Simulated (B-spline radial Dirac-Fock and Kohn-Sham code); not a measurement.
ΔSCF core binding energies without Breit or QED terms, calculated with an atomic code on a B-spline grid.

A sound run for francium as Fr⁴⁺, 1s2 2s2 2p6 3s2 3p6 3d10 4s2 4p6 4d10 4f14 5s2 5p6 5d10 6s2 6p3: The ground state converged in 10 iterations, with total energy -24304.35430 Ha, virial ratio 1.84038 and highest orbital energy -50.56 eV. ΔSCF binding energies: K (1s) 101780.0 eV, L3 (2p3/2) 15123.1 eV, M5 (3d5/2) 3050.6 eV.

A second run, with one unsound setting: The ground state had not converged after 3 iterations, with total energy -24304.32759 Ha, virial ratio 1.84062 and highest orbital energy -49.91 eV. ΔSCF binding energies: K (1s) 101782.3 eV, L3 (2p3/2) 15125.2 eV, M5 (3d5/2) 3052.6 eV (not all states converged, so these are not final).

```
iter   energy (Ha)        error
   1   -24300.83203816  2.76e+00
   2   -24304.14418634  1.57e-01
   3   -24304.32758956  5.40e-02
```

Task: Which fault fits the second run best?
A. speed of light below Z
B. too few iterations
C. nuclear radius in wrong units
D. mesh too coarse

Result: B. The input had maxit = 3: maxit ends the run before self-consistency.
